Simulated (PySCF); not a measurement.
Lowest singlet excitation (eV) of eight silicon and germanium compounds: TDA-PBE beside TDA-ωB97X, computed with PySCF for isolated molecules in the bases named; differences from unrounded values. The eight are the first of their class met in an unordered collection, after screening for sound electronic states; none was chosen by its value. Each molecule has one DFT geometry for both levels.

| molecule | basis | TDA-ωB97X | TDA-PBE | difference |
|---|---|---|---|---|
| CH9NSi4, SMILES [SiH2]1N=C[SiH2][Si@@H]1[SiH3] | def2-SVPD | 3.55 | 3.26 | -0.29 |
| C2H11FSi3, SMILES C(C[SiH3])[SiH2][SiH2]F | def2-SVPD | 6.49 | 5.77 | -0.72 |
| C₃H₁₀Si₃, SMILES C[SiH2][SiH2]C#C[SiH3] | def2-SVPD | 5.50 | 5.04 | -0.45 |
| C2H10OSi3, SMILES C([Si@@H](C[SiH3])[SiH3])=O | def2-SVPD | 3.29 | … | … |
| C3H6OSi, SMILES C1[SiH2]C(=O)C1 | def2-SVPD | 3.30 | … | … |
| C2H11NSi3, SMILES N1([SiH3])[C@@H]([SiH2]C1)[SiH3] | def2-SVPD | 5.72 | 4.13 | -1.59 |
| C3H9NSi2, SMILES CC1=NC[SiH2][SiH2]1 | def2-SVPD | 4.32 | 3.86 | -0.47 |
| hexafluorodisilane (F6Si2), SMILES F[Si](F)(F)[Si](F)(F)F | def2-SVPD | 8.87 | … | … |

Task: Fill in the missing entries. (An estimate is asked for; the answer gives what the named calculation found.)

Result: 
- C2H10OSi3, SMILES C([Si@@H](C[SiH3])[SiH3])=O, TDA-PBE: 3.09
- C2H10OSi3, SMILES C([Si@@H](C[SiH3])[SiH3])=O, difference: -0.20
- hexafluorodisilane (F6Si2), SMILES F[Si](F)(F)[Si](F)(F)F, TDA-PBE: 7.95
- hexafluorodisilane (F6Si2), SMILES F[Si](F)(F)[Si](F)(F)F, difference: -0.92
- C3H6OSi, SMILES C1[SiH2]C(=O)C1, TDA-PBE: 3.11
- C3H6OSi, SMILES C1[SiH2]C(=O)C1, difference: -0.19

TDA-PBE lies below TDA-ωB97X in 8 and above it in 0 of the eight; the mean signed difference is -0.60 and the largest -1.59 eV.
